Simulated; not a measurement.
Species: Rn45+. Configuration: [Kr] 4d5. Calculated with a radial shooting solver on a logarithmic mesh with Libxc functionals: scalar-relativistic Kohn-Sham, BLYP, spin-polarised, spherical densities, finite nucleus; open shells are filled with parallel spins first (spin-orbit coupling, left out, can overturn this in heavy ions); Fermi nuclear charge, rms radius 5.6915 fm.

Normalised radial functions P(r) = r R(r), r in bohr:

r,4p down,4d down
0.001198,0.0126,0.0001
0.001717,0.0225,0.0002
0.002461,0.0402,0.0005
0.003528,0.0713,0.0014
0.005016,0.1232,0.0036
0.00719,0.2107,0.0092
0.01031,0.3469,0.0233
0.01477,0.5373,0.0573
0.02117,0.7536,0.1344
0.03035,0.8922,0.2939
0.04349,0.7501,0.5775
0.06234,0.1277,0.9655
0.08936,-0.8209,1.2452
0.1281,-1.2466,0.9528
0.1821,-0.2571,-0.1952
0.261,1.5167,-1.6076
0.3741,1.9454,-1.8675
0.5363,0.8771,-0.9069
0.7686,0.1318,-0.1630
1.102,0.0047,-0.0077

4p down: eigenvalue -2624.7 eV, 2 radial nodes at r = 0.0656, 0.192 bohr, <r> = 0.343 bohr, 90 % of the charge inside 0.490 bohr. 4d down (empty): eigenvalue -2338.3 eV, 1 radial node at r = 0.174 bohr, <r> = 0.342 bohr, 90 % of the charge inside 0.498 bohr.

Timing: the run behind this took 0.18 s on one thread (processor not recorded).
